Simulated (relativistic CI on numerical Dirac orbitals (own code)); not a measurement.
**U⁴⁺: M4,5 absorption edge**

Computed with this model: Dirac-Coulomb-Breit CI, orbitals from a KLI potential per configuration, a model potential for QED, multiplet model of core-to-valence dipole absorption, unscaled Slater integrals; configurations [Rn] 5f2 → [Ar] 3d9 4s2 4p6 4d10 4f14 5s2 5p6 5d10 5f3 6s2 6p6; 300 K; Lorentzian 1.8 eV and Gaussian 0.5 eV FWHM. Energies are those of the free ion, without screening or charge transfer. The branching ratio is the share of the lower-energy edge in the whole absorption, uncertain by about 0.02 where the edges overlap. S is read from ⟨S²⟩ = S(S + 1).

Case free ion, the dichroism is that of the ground state at zero temperature, magnetised by magnetic field 10 T along z. The dichroism I(Δm = −1) − I(Δm = +1), over the sum of the three polarisations, integrates to -0.0084 on the lower edge and -0.1175 on the upper edge. The branching ratio is 0.692.

Q: Use the orbital sum rule with 12 holes to get ⟨Lz⟩.

A: For a d → f edge ⟨Lz⟩ = 3 × n_h × (sum of both integrals) in this sign convention = -4.53; the ground state itself has ⟨Lz⟩ = -4.72 and ⟨Sz⟩ = 0.72. The rule assumes one radial integral for both edges, which relativistic orbitals only approach.
